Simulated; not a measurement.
Ideal-gas functions of C2H4F2Si, SMILES `F[C@H]1[SiH2][C@@H]1F` at 500 K and 1 bar, from a frequency run at PBE0-D4/def2-TZVP.

Molar mass 94.14 g/mol, point group C2 (symmetry number 2), electronic degeneracy 1, moments of inertia 116.295, 134.138, 228.425 u Å². Harmonic wavenumbers (cm⁻¹, unscaled): 194, 267, 331, 354, 506, 586, 614, 686, 717, 883, 934, 992, 1107, 1117, 1175, 1299, 1431, 2261, 2290, 3102, 3115.

Use S(trans) = R[1.5 ln M + 2.5 ln T − 1.1517]; rotational temperatures θ = 24.2544 K / I; S(rot) = R[ln(√π/σ · √(T³/θAθBθC)) + 1.5]; for each mode x = 1.438777 ν̃/T, S = R[x/(eˣ − 1) − ln(1 − e⁻ˣ)] and H = RT x/(eˣ − 1); 1 cm⁻¹ = 0.0119627 kJ/mol; R = 8.31446 J/(mol·K).

Question: By hand: the entropy, in J/(mol·K).

Answer: Translation 176.3. Rotation: θ = 0.2086, 0.1808, 0.1062 K, giving 111.9. Vibration, mode by mode: 13.27, 10.71, 9.03, 8.51, 5.89, 4.89, 4.59, 3.89, 3.63, 2.49, 2.22, 1.94, 1.49, 1.46, 1.28, 0.96, 0.70, 0.09, 0.09, 0.01, 0.01, in all 77.1. Electronic 0.0. Sum 365.3 J/(mol·K).

Question: By hand: H − E and G − E in kJ/mol, counted from the electronic energy.

Answer: Zero-point energy ½ × 23961 × 0.0119627 = 143.3; thermal vibration 23.1; translation, rotation and pV give 4 RT = 16.6. H − E = 183.0 kJ/mol, and G − E = 183.0 − 500 × 365.3/1000 = 0.3 kJ/mol.

Vibration gives 21 % of the entropy. The sum counts one conformer and one mirror image; others add a mixing term.

Wall times of runs on this molecule (9 atoms): PBE0-D4/def2-TZVP relaxation, 29 s; PBE0-D4/def2-TZVP vibrational analysis, 3.2 min. They ran on 2 threads of Arm Neoverse V1. The hosts were shared, and the program was a development build.
